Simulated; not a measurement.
The numbers below are computed, except where a source is named.
Polarisability of neutral uranium, [Rn] 5f3 6d1 7s2, at imaginary frequency. Level of theory: scalar-relativistic Kohn-Sham, LB94 model potential, spin-polarised, spherical densities, finite nucleus; open shells are filled with parallel spins first (spin-orbit coupling, left out, can overturn this in heavy ions); Fermi nuclear charge, rms radius 5.8571 fm (a radial shooting solver on a logarithmic mesh with Libxc functionals). Response by self-consistent Sternheimer equations with the Hartree and adiabatic LDA kernel, the relativistic mass of each level held fixed and spin-orbit coupling left out.

w (hartree),alpha1(iw) (bohr^3)
0.00266,114.3
0.0143,113.4
0.0360,108.4
0.0697,95.75
0.118,75.30
0.186,52.95
0.280,34.75
0.413,22.31
0.605,14.31
0.892,9.066
1.35,5.463
2.12,2.996
3.59,1.420
6.94,0.5195
17.5,0.1154

Static values: alpha1 = 114.3 bohr^3 (16.94 angstrom^3; uncoupled 217.7). Recommended static value: 129 bohr^3 (Schwerdtfeger and Nagle, 2023 table).

Timing: the calculation behind this took 2.4 s on one thread (processor not recorded).
